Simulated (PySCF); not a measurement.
ClMg (SMILES [Mg+][Cl]), charge +1, singlet, geometry from GFN2-xTB (such geometries of metal compounds can be far from the true shape).

Here is a job for PySCF.
```python
from pyscf import gto, scf, dft, solvent

mol = gto.Mole()
mol.atom = '''
    Mg   -0.00000000   -0.00000000   -1.21073878
    Cl    0.00000000    0.00000000    0.85463914
'''
mol.basis = 'cc-pvdz'
mol.charge = 1
mol.verbose = 3
mol.build()

mf = dft.RKS(mol)
mf.xc = 'b3lyp'
mf = mf.PCM()
mf.with_solvent.method = 'IEF-PCM'
mf.with_solvent.eps = 8.93
mf.kernel()
```

Problem. Estimate the total energy that PySCF with B3LYP/cc-pVDZ, IEF-PCM(dichloromethane) returns for this input.

Solution. -660.2120 Eh

Problem. Estimate the Mulliken (on the basis functions themselves) charges in atom order that B3LYP/cc-pVDZ, IEF-PCM(dichloromethane) returns for this input.

Solution. Mg1 1.26, Cl2 -0.26

Problem. What is the computed HOMO energy (B3LYP/cc-pVDZ, IEF-PCM(dichloromethane))?

Solution. -9.34 eV

Problem. Estimate the number of basis functions that B3LYP/cc-pVDZ, IEF-PCM(dichloromethane) returns for this input.

Solution. 36

Problem. Estimate the HOMO-LUMO gap that B3LYP/cc-pVDZ, IEF-PCM(dichloromethane) returns for this input.

Solution. 5.75 eV

Problem. What nuclear repulsion energy does B3LYP/cc-pVDZ, IEF-PCM(dichloromethane) give?

Solution. 52.2675 Eh
